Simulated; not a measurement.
The aluminium ion Al4+, 9 electrons, occupied as [He] 2s1.5 2p5.5 (fractional occupations, a model configuration).

Method: non-relativistic Kohn-Sham, BP86, spin-polarised, spherical densities, point nucleus; open shells are filled with parallel spins first; computed with a radial shooting solver on a logarithmic mesh with Libxc functionals.

Energy parts (hartree):
total: -235.30846
kinetic: 235.02969
electron-nucleus: -539.46172
Hartree: 85.82989
exchange-correlation: -16.70633

Orbitals (lengths in bohr, moments of r in powers of bohr; <r^-3> diverges for s and p1/2; r(max) is where P^2 peaks; r(90%) holds 90 % of the orbital's charge):
orbital  occ.  eigenvalue (hartree)  <r^-3>      <r^4>   r(max)  r(90%)
1s up       1             -58.33876       -  0.0009863  0.07863   0.215
1s down     1             -58.28384       -  0.0009844  0.07864   0.215
2s up       1              -6.50119       -     0.3407   0.4893   0.947
2s down   0.5              -6.39066       -     0.3494   0.4905   0.953
2p up       3              -5.13059   39.17     0.3405   0.4168   0.943
2p down   2.5              -5.02087   38.90     0.3530   0.4176   0.951

The highest occupied level is 2p down at -136.62 eV. Virial ratio -V/T = 2.00119. Spin moment in Bohr magnetons: 1. The density falls to 0.001 e/bohr^3 at r = 1.85 bohr. Summed over all electrons, <r^2> = 2.905 bohr^2, which gives a Langevin (diamagnetic) susceptibility term of -2.3 x 10^-6 cm^3/mol. The spin density at the nucleus is 23.95 e/bohr^3 (1s -0.03, 2s 23.97), a Fermi contact field of 1.26e+03 T. The electron density at the nucleus is 1386 e/bohr^3.

Cost: the run behind this needed 0.06 s of wall time on one thread (processor not recorded).
